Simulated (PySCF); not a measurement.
PySCF job for C3H7S, SMILES S([CH2])CC, multiplicity 2, PBE/def2-TZVP. Geometry: PBE0-D3(BJ)/def2-SVP. The isomer is the one that the SMILES or the coordinates give; other isomers of the formula were not compared. The values are those of a single conformer.

```python
import numpy as np
from pyscf import gto, scf, dft, lo
from pyscf.data import radii
from pyscf.prop.polarizability import uks as pol

mol = gto.M(
    atom='''
    C     1.62053499   -0.39524190    0.44532245
    S     0.55952848    0.05708155   -0.81898582
    C    -0.87190855    0.68145532    0.10781472
    C    -1.65554418   -0.39752270    0.82998745
    H     2.53616885   -0.91414868    0.15892659
    H     1.52803500    0.04808562    1.43984829
    H    -0.51184892    1.45777370    0.80256882
    H    -1.49025997    1.18923665   -0.64838067
    H    -1.02432485   -0.91719722    1.56606106
    H    -2.51408751    0.04048559    1.36354658
    H    -2.03463164   -1.14968495    0.12245475
    ''',
    basis='def2-TZVP',
    charge=0,
    spin=1,
    max_memory=1600,
    verbose=4,
)
mf = dft.UKS(mol, xc='pbe').density_fit(auxbasis='def2-universal-jkfit')
mf.grids.level = 3
mf.conv_tol = 1e-10
mf.max_cycle = 100
mf.kernel()
fine, coarse = mf.grids, dft.Grids(mol).set(level=1).build(with_non0tab=True)
for _ in range(3):  # follow internal instabilities
    mf.grids = coarse
    mo, _, stable, _ = mf.stability(return_status=True, nroots=4)
    mf.grids = fine
    if stable:
        break
    mf.kernel(mf.make_rdm1(mo, mf.mo_occ))
mf.analyze()

# [left out here: the lines that compute and print the populations, bond orders and multipoles]
```

Output:

```
PySCF version 2.14.0

[INPUT] verbose = 4
[INPUT] num. atoms = 11
[INPUT] num. electrons = 41
[INPUT] charge = 0
[INPUT] spin (= nelec alpha-beta = 2S) = 1
[INPUT] symmetry False subgroup None
[INPUT] Mole.unit = angstrom
[INPUT] Symbol           X                Y                Z      unit          X                Y                Z       unit  Magmom
[INPUT]  1 C      1.620534990000  -0.395241900000   0.445322450000 AA    3.062367306375  -0.746898943953   0.841537467620 Bohr   0.0
[INPUT]  2 S      0.559528480000   0.057081550000  -0.818985820000 AA    1.057355586094   0.107868496266  -1.547658899702 Bohr   0.0
[INPUT]  3 C     -0.871908550000   0.681455320000   0.107814720000 AA   -1.647668365167   1.287763920928   0.203740292997 Bohr   0.0
[INPUT]  4 C     -1.655544180000  -0.397522700000   0.829987450000 AA   -3.128525087318  -0.751209031298   1.568448967326 Bohr   0.0
[INPUT]  5 H      2.536168850000  -0.914148680000   0.158926590000 AA    4.792664532153  -1.727490642333   0.300327729011 Bohr   0.0
[INPUT]  6 H      1.528035000000   0.048085620000   1.439848290000 AA    2.887567658750   0.090868652330   2.720918929023 Bohr   0.0
[INPUT]  7 H     -0.511848920000   1.457773700000   0.802568820000 AA   -0.967254275954   2.754793044594   1.516635265915 Bohr   0.0
[INPUT]  8 H     -1.490259970000   1.189236650000  -0.648380670000 AA   -2.816183197703   2.247331565795  -1.225261890762 Bohr   0.0
[INPUT]  9 H     -1.024324850000  -0.917197220000   1.566061060000 AA   -1.935693429086  -1.733251548012   2.959426497746 Bohr   0.0
[INPUT] 10 H     -2.514087510000   0.040485590000   1.363546580000 AA   -4.750936847090   0.076506677091   2.576729594287 Bohr   0.0
[INPUT] 11 H     -2.034631640000  -1.149684950000   0.122454750000 AA   -3.844896563975  -2.172589685034   0.231405940152 Bohr   0.0

nuclear repulsion = 163.0145057989
number of shells = 74
number of NR pGTOs = 257
number of NR cGTOs = 172
basis = def2-TZVP
ecp = {}


******** <class 'pyscf.df.df_jk.DFUKS'> ********
method = DFUKS
initial guess = minao
damping factor = 0
level_shift factor = 0
DIIS = <class 'pyscf.scf.diis.CDIIS'>
diis_start_cycle = 1
diis_space = 8
diis_damp = 0
SCF conv_tol = 1e-10
SCF conv_tol_grad = None
SCF max_cycles = 100
direct_scf = False
number electrons alpha = 21  beta = 20
XC library pyscf.dft.libxc version 7.1.2
    S. Lehtola, C. Steigemann, M. J. T. Oliveira, and M. A. L. Marques,  SoftwareX 7, 1–5 (2018)
XC functionals = pbe
    J. P. Perdew, K. Burke, and M. Ernzerhof,  Phys. Rev. Lett. 77, 3865 (1996)
    J. P. Perdew, K. Burke, and M. Ernzerhof,  Phys. Rev. Lett. 78, 1396 (1997)
    J. P. Perdew, K. Burke, and M. Ernzerhof,  Phys. Rev. Lett. 77, 3865 (1996)
    J. P. Perdew, K. Burke, and M. Ernzerhof,  Phys. Rev. Lett. 78, 1396 (1997)
radial grids:
    Treutler-Ahlrichs [JCP 102, 346 (1995); DOI:10.1063/1.469408] (M4) radial grids

becke partition: Becke, JCP 88, 2547 (1988); DOI:10.1063/1.454033
pruning grids: <function nwchem_prune>
grids dens level: 3
symmetrized grids: False
atomic radii adjust function: <function treutler_atomic_radii_adjust>
small_rho_cutoff = 0
Set gradient conv threshold to 1e-05
tot grids = 129896
init E= -516.442853259775
  alpha nocc = 21  HOMO = -0.177785729759517  LUMO = -0.0471125148562948
  beta  nocc = 20  HOMO = -0.309486748546021  LUMO = -0.177785729759506

WARN: HOMO -0.177785729759517 >= LUMO -0.177785729759506

cycle= 1 E= -516.317315811506  delta_E= 0.126  |g|= 0.349  |ddm|= 1.69
  alpha nocc = 21  HOMO = -0.062678295482737  LUMO = 0.0295455117898555
  beta  nocc = 20  HOMO = -0.19576720719262  LUMO = -0.0219571997886128
  HOMO = -0.0626782954827  LUMO = -0.0219571997886  gap/eV = 1.10808
cycle= 2 E= -516.188860736579  delta_E= 0.128  |g|= 0.592  |ddm|= 0.83
  alpha nocc = 21  HOMO = -0.131324072344619  LUMO = 0.009536666716748
  beta  nocc = 20  HOMO = -0.229532865839165  LUMO = -0.0862652888019824
  HOMO = -0.131324072345  LUMO = -0.086265288802  gap/eV = 1.22611
cycle= 3 E= -516.379370926161  delta_E= -0.191  |g|= 0.0853  |ddm|= 0.577
  alpha nocc = 21  HOMO = -0.135892298511536  LUMO = -0.00154922184301753
  beta  nocc = 20  HOMO = -0.239448273203497  LUMO = -0.0868902482229359
  HOMO = -0.135892298512  LUMO = -0.0868902482229  gap/eV = 1.33341
cycle= 4 E= -516.382768847301  delta_E= -0.0034  |g|= 0.0469  |ddm|= 0.126
  alpha nocc = 21  HOMO = -0.138139362642374  LUMO = 0.00157720241438156
  beta  nocc = 20  HOMO = -0.23673495839093  LUMO = -0.0873871500771912
  HOMO = -0.138139362642  LUMO = -0.0873871500772  gap/eV = 1.38104
cycle= 5 E= -516.383867786502  delta_E= -0.0011  |g|= 0.0145  |ddm|= 0.0478
  alpha nocc = 21  HOMO = -0.1367902764791  LUMO = 0.00198570202808771
  beta  nocc = 20  HOMO = -0.235551617437867  LUMO = -0.0851508249905599
  HOMO = -0.136790276479  LUMO = -0.0851508249906  gap/eV = 1.40518
cycle= 6 E= -516.383970405398  delta_E= -0.000103  |g|= 0.00611  |ddm|= 0.0173
  alpha nocc = 21  HOMO = -0.137389948668126  LUMO = 0.00208550743396695
[...]
pop of  1 S 2py       0.99994 | 0.99992
pop of  1 S 2pz       0.99992 | 0.99992
pop of  1 S 3px       0.54567 | 0.52973
pop of  1 S 3py       0.90522 | 0.69680
pop of  1 S 3pz       0.67218 | 0.68292
pop of  1 S 4px       0.00388 | 0.00382
pop of  1 S 4py       0.00294 | 0.00146
pop of  1 S 4pz       0.00145 | 0.00145
pop of  1 S 5px       0.00067 | 0.00064
pop of  1 S 5py       0.00050 | 0.00017
pop of  1 S 5pz       0.00018 | 0.00016
pop of  1 S 6px       0.00002 | 0.00003
pop of  1 S 6py       0.00005 | 0.00006
pop of  1 S 6pz       0.00005 | 0.00006
pop of  1 S 3dxy      0.00334 | 0.00210
pop of  1 S 3dyz      0.00622 | 0.00351
pop of  1 S 3dz^2     0.00294 | 0.00250
pop of  1 S 3dxz      0.00473 | 0.00467
pop of  1 S 3dx2-y2    0.00690 | 0.00220
pop of  1 S 4dxy      0.00017 | 0.00016
pop of  1 S 4dyz      0.00010 | 0.00011
pop of  1 S 4dz^2     0.00026 | 0.00026
pop of  1 S 4dxz      0.00050 | 0.00051
pop of  1 S 4dx2-y2    0.00012 | 0.00011
pop of  1 S 4f-3      0.00010 | 0.00015
pop of  1 S 4f-2      0.00017 | 0.00020
pop of  1 S 4f-1      0.00003 | 0.00005
pop of  1 S 4f+0      0.00001 | 0.00002
pop of  1 S 4f+1      0.00004 | 0.00004
pop of  1 S 4f+2      0.00016 | 0.00019
pop of  1 S 4f+3      0.00011 | 0.00017
pop of  2 C 1s        0.99993 | 0.99993
pop of  2 C 2s        0.52611 | 0.52593
pop of  2 C 3s        0.00120 | 0.00121
pop of  2 C 4s        0.00069 | 0.00067
pop of  2 C 5s        0.00004 | 0.00003
pop of  2 C 2px       0.51177 | 0.51422
pop of  2 C 2py       0.53830 | 0.53900
pop of  2 C 2pz       0.54315 | 0.54231
pop of  2 C 3px       0.00145 | 0.00113
pop of  2 C 3py       0.00131 | 0.00098
pop of  2 C 3pz       0.00103 | 0.00105
pop of  2 C 4px       0.00020 | 0.00018
pop of  2 C 4py       0.00025 | 0.00018
pop of  2 C 4pz       0.00044 | 0.00034
pop of  2 C 3dxy      0.00089 | 0.00078
pop of  2 C 3dyz      0.00108 | 0.00054
pop of  2 C 3dz^2     0.00036 | 0.00034
pop of  2 C 3dxz      0.00084 | 0.00085
pop of  2 C 3dx2-y2    0.00053 | 0.00050
pop of  2 C 4dxy      0.00009 | 0.00009
pop of  2 C 4dyz      0.00024 | 0.00014
pop of  2 C 4dz^2     0.00007 | 0.00006
pop of  2 C 4dxz      0.00010 | 0.00011
pop of  2 C 4dx2-y2    0.00009 | 0.00009
pop of  2 C 4f-3      0.00005 | 0.00005
pop of  2 C 4f-2      0.00071 | 0.00067
pop of  2 C 4f-1      0.00010 | 0.00008
pop of  2 C 4f+0      0.00004 | 0.00004
pop of  2 C 4f+1      0.00004 | 0.00004
pop of  2 C 4f+2      0.00026 | 0.00025
pop of  2 C 4f+3      0.00004 | 0.00003
pop of  3 C 1s        0.99992 | 0.99992
pop of  3 C 2s        0.51809 | 0.51676
pop of  3 C 3s        0.00114 | 0.00113
pop of  3 C 4s        0.00046 | 0.00047
pop of  3 C 5s        0.00002 | 0.00002
pop of  3 C 2px       0.55101 | 0.55066
pop of  3 C 2py       0.54165 | 0.53746
pop of  3 C 2pz       0.55958 | 0.55262
pop of  3 C 3px       0.00126 | 0.00123
pop of  3 C 3py       0.00118 | 0.00117
pop of  3 C 3pz       0.00109 | 0.00104
pop of  3 C 4px       0.00039 | 0.00018
pop of  3 C 4py       0.00022 | 0.00017
pop of  3 C 4pz       0.00019 | 0.00016
pop of  3 C 3dxy      0.00047 | 0.00047
pop of  3 C 3dyz      0.00054 | 0.00055
pop of  3 C 3dz^2     0.00023 | 0.00009
pop of  3 C 3dxz      0.00053 | 0.00050
pop of  3 C 3dx2-y2    0.00013 | 0.00014
pop of  3 C 4dxy      0.00010 | 0.00008
pop of  3 C 4dyz      0.00012 | 0.00012
pop of  3 C 4dz^2     0.00009 | 0.00003
pop of  3 C 4dxz      0.00013 | 0.00011
pop of  3 C 4dx2-y2    0.00010 | 0.00007
pop of  3 C 4f-3      0.00004 | 0.00004
pop of  3 C 4f-2      0.00068 | 0.00068
pop of  3 C 4f-1      0.00008 | 0.00008
pop of  3 C 4f+0      0.00002 | 0.00002
pop of  3 C 4f+1      0.00003 | 0.00002
pop of  3 C 4f+2      0.00018 | 0.00017
pop of  3 C 4f+3      0.00002 | 0.00002
pop of  4 H 1s        0.41572 | 0.43513
pop of  4 H 2s        0.00238 | 0.00251
pop of  4 H 3s        0.00142 | 0.00132
pop of  4 H 2px       0.00033 | 0.00028
pop of  4 H 2py       0.00044 | 0.00011
pop of  4 H 2pz       0.00007 | 0.00004
pop of  5 H 1s        0.42508 | 0.44143
pop of  5 H 2s        0.00211 | 0.00224
pop of  5 H 3s        0.00140 | 0.00130
pop of  5 H 2px       0.00017 | 0.00002
pop of  5 H 2py       0.00040 | 0.00013
pop of  5 H 2pz       0.00032 | 0.00030
pop of  6 H 1s        0.43882 | 0.43280
pop of  6 H 2s        0.00228 | 0.00206
pop of  6 H 3s        0.00142 | 0.00135
pop of  6 H 2px       0.00014 | 0.00012
pop of  6 H 2py       0.00018 | 0.00017
pop of  6 H 2pz       0.00013 | 0.00014
pop of  7 H 1s        0.43036 | 0.43098
pop of  7 H 2s        0.00214 | 0.00209
pop of  7 H 3s        0.00131 | 0.00130
pop of  7 H 2px       0.00014 | 0.00014
pop of  7 H 2py       0.00009 | 0.00010
pop of  7 H 2pz       0.00015 | 0.00016
pop of  8 H 1s        0.43459 | 0.43495
pop of  8 H 2s        0.00219 | 0.00184
pop of  8 H 3s        0.00130 | 0.00123
pop of  8 H 2px       0.00015 | 0.00011
pop of  8 H 2py       0.00011 | 0.00010
pop of  8 H 2pz       0.00016 | 0.00013
pop of  9 H 1s        0.43735 | 0.43647
pop of  9 H 2s        0.00196 | 0.00187
pop of  9 H 3s        0.00117 | 0.00117
pop of  9 H 2px       0.00020 | 0.00020
pop of  9 H 2py       0.00006 | 0.00005
pop of  9 H 2pz       0.00011 | 0.00010
pop of  10 H 1s        0.43539 | 0.43587
pop of  10 H 2s        0.00218 | 0.00199
pop of  10 H 3s        0.00126 | 0.00124
pop of  10 H 2px       0.00006 | 0.00005
pop of  10 H 2py       0.00017 | 0.00017
pop of  10 H 2pz       0.00012 | 0.00012
In total            21.00000 | 20.00000
 [note: PySCF takes these on meta-Lowdin orbitals]
 ** Mulliken atomic charges   ( Nelec_alpha | Nelec_beta ) **
charge of  0C =     -0.49137  (     3.63865      2.85272 )
charge of  1S =      0.21983  (     8.00474      7.77543 )
charge of  2C =     -0.26316  (     3.13138      3.13178 )
charge of  3C =     -0.34589  (     3.17969      3.16619 )
charge of  4H =      0.14025  (     0.42035      0.43940 )
charge of  5H =      0.12510  (     0.42949      0.44541 )
charge of  6H =      0.12040  (     0.44297      0.43663 )
charge of  7H =      0.13106  (     0.43419      0.43476 )
charge of  8H =      0.12313  (     0.43850      0.43837 )
charge of  9H =      0.11928  (     0.44085      0.43987 )
charge of  10H =      0.12138  (     0.43919      0.43944 )
Dipole moment(X, Y, Z, Debye): -1.07110,  0.57642,  0.83591
Mulliken charges [-0.3729  0.0155 -0.195  -0.3338  0.1383  0.1311  0.1245  0.1274  0.13
  0.1164  0.1185] spin [ 7.966e-01  2.401e-01  0.000e+00  9.700e-03 -3.010e-02 -2.450e-02
  6.700e-03 -7.000e-04 -9.000e-04  1.400e-03  1.500e-03]
lowdin charges [-0.564   0.5638 -0.4902 -0.3464  0.102   0.0988  0.1291  0.132   0.1255
  0.1249  0.1245] spin [ 6.734e-01  2.830e-01  1.880e-02  1.110e-02  2.500e-03  5.100e-03
  3.900e-03 -4.000e-04  9.000e-04  1.000e-03  8.000e-04]
meta_lowdin charges [-0.4914  0.2198 -0.2632 -0.3459  0.1402  0.1251  0.1204  0.1311  0.1231
  0.1193  0.1214] spin [ 7.859e-01  2.293e-01 -4.000e-04  1.350e-02 -1.900e-02 -1.590e-02
  6.300e-03 -6.000e-04  1.000e-04  1.000e-03 -3.000e-04]
bond order C1-S2: Mayer 1.415, Wiberg (Lowdin) 1.924
bond order C1-C3: Mayer 0.023, Wiberg (Lowdin) 0.170
bond order S2-C3: Mayer 1.049, Wiberg (Lowdin) 1.380
bond order S2-C4: Mayer -0.007, Wiberg (Lowdin) 0.140
bond order C3-C4: Mayer 0.996, Wiberg (Lowdin) 1.356
bond order C1-H5: Mayer 0.948, Wiberg (Lowdin) 0.962
bond order C1-H6: Mayer 0.946, Wiberg (Lowdin) 0.956
bond order C3-H7: Mayer 0.948, Wiberg (Lowdin) 0.869
bond order C3-H8: Mayer 0.943, Wiberg (Lowdin) 0.869
bond order C4-H9: Mayer 0.962, Wiberg (Lowdin) 0.899
bond order C4-H10: Mayer 0.950, Wiberg (Lowdin) 0.896
bond order C4-H11: Mayer 0.962, Wiberg (Lowdin) 0.903
dipole / D [-1.0711  0.5764  0.8359] traceless quadrupole (Buckingham) / D A [[ 2.1849 -2.3516  0.8831]
 [-2.3516 -1.663   1.048 ]
 [ 0.8831  1.048  -0.5219]]
ESP charges [-0.6218 -0.0367 -0.0282 -0.1758  0.2591  0.2323  0.0823  0.0863  0.0807
  0.0476  0.0743]
Isotropic polarizability 58.5982570896
Polarizability anisotropy 18.6675744292
 [note: both in bohr^3. This anisotropy is taken from the diagonal elements alone, so it depends on the axes; the rotation-invariant anisotropy also includes the off-diagonal elements (xy -6.16, xz 0.40, yz -2.11) and is larger]
```

The run converged.
